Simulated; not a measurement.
`B/C(Br)=C\F` + `OB1CO1` → `BOB1CO1` + `F/C=C/Br` at 600 K and 1 bar (ligand exchange at a B–C bond).

Isolated molecules relaxed with PBE0-D4/def2-TZVP; ΔE leaves out vibrations. CCSD(T)/CBS is the MP2 limit (def2-TZVPP, def2-QZVPP) plus CCSD(T) − MP2 in def2-TZVPP, frozen cores. Double bonds are as drawn, so ΔE can hold a change between cis and trans. For Br outer-core shells are correlated without core-valence functions, which leaves a few kJ/mol of doubt a bond. Scalar relativity is left out up to krypton. One conformer a species, not always the lowest.

```csv
species,CCSD(T)/CBS energy (Eh),H − E (kJ/mol),S (J/(mol·K))
`B/C(Br)=C\F`,-2775.76084,171.9,401.0
`OB1CO1`,-215.03899,167.5,328.8
`BOB1CO1`,-240.45540,209.3,397.0
`F/C=C/Br`,-2750.37557,129.4,349.9
```

H − E and S are ideal-gas, rigid-rotor, harmonic terms from PBE0-D4/def2-TZVP, for one conformer and one mirror image of each species. 1 Eh = 2625.50 kJ/mol, R = 8.31446 J/(mol·K).

Task: By hand: ΔE, ΔH, ΔS and ΔG.

Result: ΔE = (-240.45540) + (-2750.37557) − (-2775.76084) − (-215.03899) = -0.03114 Eh = -81.8 kJ/mol. Δ(H − E) = 209.3 + 129.4 − 171.9 − 167.5 = -0.7, so ΔH = -82.5 kJ/mol. ΔS = 397.0 + 349.9 − 401.0 − 328.8 = 17.1 J/(mol·K). ΔG = -82.5 − 600 × (17.1)/1000 = -92.8 kJ/mol.

Task: By hand: the equilibrium constant, and the temperature at which ΔG would vanish if ΔH and ΔS stayed fixed.

Result: log₁₀ K = −ΔG/(RT ln 10) = 8.1. ΔH and −TΔS have one sign here, so there is no such temperature.

ΔH outweighs TΔS. A doubt of 5 kJ/mol in ΔE shifts log₁₀ K by 0.4 here. Other conformers and mirror images would add mixing entropy, several J/(mol·K) or more a flexible species. Modes under 60 cm⁻¹, often nearly free rotors, make the harmonic entropy too high. These are equilibria of isolated gas molecules and say nothing of rates. Largest T1 diagnostic: 0.015 (customary marks: 0.02 for closed shells, 0.045 for open ones).

Wall times of runs on species here (6 to 9 atoms): PBE0-D4/def2-TZVPP single point (4 runs), 1.7 to 3.6 s each; MP2/def2-QZVPP single point (4 runs), 10 to 23 s each; PBE0-D4/def2-TZVP relaxation (4 runs), 15 s to 3.1 min each; CCSD(T)/def2-TZVPP single point (4 runs), 29 s to 1.9 min each; PBE0-D4/def2-TZVP vibrational analysis (4 runs), 60 s to 1.8 min each. They ran on 2 to 4 threads of various Arm Neoverse and Intel Xeon processors. The hosts were shared, and the program was a development build.
